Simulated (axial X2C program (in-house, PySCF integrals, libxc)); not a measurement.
**Levels of BAt⁺ by electron attachment to BAt²⁺ (EOM-EA-CCSD)**

Calculated with an axial X2C code built on PySCF integrals: two-component X2C with atomic mean-field Coulomb and Gaunt terms, Gaussian nuclei, basis At dyall-acv3z, B dyall-av3z with contracted cores.

R = 2.420 Å (1.150 times 2.104 Å, the PBE0 minimum at charge 1 for the lowest determinant).

Levels of BAt⁺ obtained by attaching an electron to BAt²⁺:

| Ω | binding energy (eV) | above lowest (cm⁻¹) | attached spinor | one-particle weight |
| --- | --- | --- | --- | --- |
| 1/2 | 16.099 | 0 | 36% B pσ, 24% At pσ, 23% At pπ | 0.93 |
| 1/2 | 13.545 | 20597 | 82% B pπ, 7% At dπ | 0.90 |
| 3/2 | 13.460 | 21288 | 80% B pπ, 8% At pπ, 7% At dπ | 0.85 |
| 1/2 | 11.459 | 37424 | 37% B pσ, 30% At pσ, 12% At dσ | 0.65 |

Problem. What is the splitting of the first π pair in the table, and is it regular or inverted?

Solution. E(3/2) − E(1/2) = 21288 − 20597 = 691 cm⁻¹ at EOM-EA-CCSD: regular, Ω = 1/2 lower. Splittings at this level can be off by ten to twenty per cent.

This point took 26 s on 1 thread of Arm Neoverse V2, with other jobs on the host.

Reference electrons by ω block (each with its −ω partner): 1/2: 25, 3/2: 13, 5/2: 5, 7/2: 1. 18 electrons of BAt²⁺ correlated (inner shells frozen), 84 natural virtual spinors (a truncated set); levels can be off by some tenths of an eV. Roots sought by Ω: (1/2: 5, 3/2: 4, 5/2: 2, 7/2: 1); rows need 60 % one-particle weight and stop where some Ω has no more roots. Missing are any skipped roots, higher Ω and states of a further excitation; these come out far too high here and may in truth be low or lowest. T1 of the reference 0.025 (Lee–Taylor). The reference was not checked to be the lowest state of its species. Number of frozen shells: At 5 s, 4 p, 2 d, 1 f; B 1 s. Large amplitudes in the reference (orbital relaxation or multireference character) lower the reliability.
